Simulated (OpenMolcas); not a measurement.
Cm4+ with 6 ligands (chloride) in octahedral coordination (Oh) at 2.61 Å. A charge of +0.333 e stands 2.8 Å behind each ligand. Ligand basis ANO-RCC-VDZP.

| Quantity | Value |
| --- | --- |
| Program | OpenMolcas 26.06 |
| Method | CASSCF |
| Basis | ANO-RCC-VDZP [8s7p5d3f1g] |
| Scalar Hamiltonian | DKH2, point nucleus |
| Active space | 6 electrons in 7 orbitals (5f) |
| State averaging | 2S+1 = 7 even, 7 roots; 2S+1 = 5 even, 105 roots kept (CI in the orbitals of an earlier block, 88 in the spin-orbit step); 2S+1 = 3 even, 139 roots kept (CI in the orbitals of an earlier block, 73 in the spin-orbit step); 2S+1 = 1 even, 38 roots kept (CI in the orbitals of an earlier block, 0 in the spin-orbit step) |
| Spin-orbit coupling | RASSI with atomic mean-field integrals over the reference wave functions |

What is the spin-free ground state (labels of O, the rotations of Oh)?

7T1, 3-fold in its orbital part, 100 % from free-ion F terms; it has the highest spin that f6 allows.

Where is the first state of the same spin?

7T2 at 1860 cm-1 above the ground state.

What are the lowest two levels with spin-orbit coupling?

A 1-fold level A1, then a 3-fold level T1 2552 cm-1 above it. Their leading multiplicities are 7 (57 %) and 7 (69 %).

What is χT at 300 K, and how does it compare with the textbook value?

Hund's rules give f6 a J = 0 ground level with no moment of its own; the computed χT of 0.202 cm3 K/mol at 300 K comes from higher levels.

High states are left out of the spin-orbit mixing, so the order of close 5f levels may be wrong. Without dynamic correlation the ligand-field splitting of an f shell can come out too small, at times by half. The first state left out of the spin-orbit step lies near 39000 cm-1 above the lowest spin-free state of the reference (among the parities and spins computed), and the lists stop at four fifths of that energy or lower. No measured value stands beside these numbers; the geometry is a model, was not optimised and need not be the one that this ion takes.

The OpenMolcas run behind this (7 atoms in its input) took 3.4 min of wall time on one thread of Intel Xeon Platinum 8488C (Sapphire Rapids). Launch command: `OMP_NUM_THREADS=1 MOLCAS_MEM=2457 MOLCAS_PROJECT=a pymolcas a.inp > a.log`. The host was shared, so the time is rough.
